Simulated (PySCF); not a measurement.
## The second ionisation energy along group 16

All values are computed (PySCF 2.14, energy differences of UHF-based or UKS calculations, no spin-orbit coupling). Values in eV. The last column holds reference values (NIST; (s) semi-empirical, (t) theoretical, else measured). Unmarked ones compare directly (S terms, centres of terms, or small fine structure); those marked * lie between the lowest fine-structure levels and include a spin-orbit shift.

```csv
element,configurations,MP2 (valence and next inner shell),SCS-MP2 (valence and next inner shell),LDA,PBE,r2SCAN,ROHF,reference
"O (x2c-TZVPPall, spin-free X2C)",[He] 2s2 2p3 → [He] 2s2 2p2,35.205,34.949,35.573,35.271,35.477,34.619,35.121 *
"S (x2c-TZVPPall, spin-free X2C)",[Ne] 3s2 3p3 → [Ne] 3s2 3p2,23.335,23.145,23.391,23.312,23.497,22.847,23.338 *
"Se (x2c-TZVPPall, spin-free X2C)",[Ar] 3d10 4s2 4p3 → [Ar] 3d10 4s2 4p2,21.431,21.254,21.478,21.316,21.591,20.943,21.196 ± 0.01 *
"Po (x2c-TZVPPall, spin-free X2C)",[Xe] 4f14 5d10 6s2 6p3 → [Xe] 4f14 5d10 6s2 6p2,18.066,17.884,18.093,17.885,18.108,17.531,19.3 ± 1.7 (s) *
```

Q: Fill in the row of Te (x2c-TZVPPall, spin-free X2C) ([Kr] 4d10 5s2 5p3 → [Kr] 4d10 5s2 5p2).

A: MP2 (valence and next inner shell) 18.942; SCS-MP2 (valence and next inner shell) 18.766; LDA 18.947; PBE 18.758; r2SCAN 18.990; ROHF 18.420; reference 18.6 ± 0.4 * (eV).

For Po a determinant mixes LS terms or the coupling is close to jj, so these rows are model values.

"Valence" correlates the outer s and p shells and, in groups 3 to 12 and the f block, the outer d or f shell, open or full, or the next shell where the ion has no valence electron left; the wider scheme adds the next inner shell.
